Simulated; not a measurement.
The nobelium ion No48+, configuration [Kr] 4d10 4f8. Calculated with a radial shooting solver on a logarithmic mesh with Libxc functionals: Dirac Kohn-Sham, BLYP, spin-unpolarised, spherical densities, finite nucleus; open shells fill j = l - 1/2 first; Fermi nuclear charge, rms radius 5.9 fm (estimated from 0.836 A^(1/3) + 0.57 fm).

Radial electron density D(r) = 4 pi r^2 rho(r):

r (bohr)   D(r) (e/bohr)
0.0009274          37.56
0.001198           50.34
0.001547           66.26
0.001999           85.31
0.002582           106.8
0.003309           128.5
0.004274           149.0
0.005521           163.7
0.007132           169.1
0.00914            164.3
0.01181            152.9
0.01525            145.2
0.0197             153.1
0.02545            177.3
0.03261            199.1
0.04212            195.9
0.05441            171.7
0.07029            167.1
0.09007            190.8
0.1164             186.9
0.1503             135.1
0.1942             112.3
0.2508             124.2
0.3214             93.52
0.4151             34.83
0.5363             5.596
0.6927            0.3294
0.8877          0.006769

D(r) has 4 maxima, at r = 0.00713, 0.0362, 0.102, 0.249 bohr, and minima at 0.0156, 0.0639, 0.188 bohr, inside which lie 2.15, 10.79, 30.45 electrons.

Time and hardware: the run behind this took 0.12 s of wall time on one thread (processor not recorded).
